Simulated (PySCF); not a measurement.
Lowest triplet excitation (TDA) (eV) of eight silicon and germanium compounds: TDA-PBE beside TDA-LC-ωPBE, computed with PySCF for isolated molecules in the bases named; differences from unrounded values. The eight are the first of their class met in an unordered collection, after screening for sound electronic states; none was chosen by its value. Each molecule has one DFT geometry for both levels.

```csv
molecule,basis,TDA-LC-ωPBE,TDA-PBE,difference
"Si(H)(F)2(Et) (C2H6F2Si), SMILES F[SiH](F)CC",def2-SVPD,8.19,7.10,-1.09
"C2H6N2Si2, SMILES C1=NC=N[SiH2][SiH2]1",def2-SVPD,2.52,1.96,-0.56
"C3H10FNSi, SMILES CC(C)(F)[SiH2]N",def2-SVPD,6.46,5.21,-1.25
"C2H10FNSi2, SMILES CC[SiH2][Si@@H](N)F",def2-SVPD,6.06,5.45,-0.60
"C₃H₁₂OSi₂, SMILES C[SiH](C)C[SiH2]O",def2-SVPD,7.15,5.89,-1.26
"Si(H)(Cl)(Me)(NH2) (CH6ClNSi), SMILES C[SiH](N)Cl",def2-SVPD,7.05,5.96,-1.09
"Si(F)(Cl)(Br)(OH) (BrClFHOSi), SMILES O[Si](F)(Cl)Br",def2-SVPD,6.92,5.96,-0.96
"C₃H₁₀Si₃, SMILES C=C1[SiH2][SiH2][C@H]1[SiH3]",def2-SVPD,3.70,3.72,0.02
```

TDA-PBE lies below TDA-LC-ωPBE in 7 and above it in 1 of the eight; the mean signed difference is -0.85 and the largest -1.26 eV.
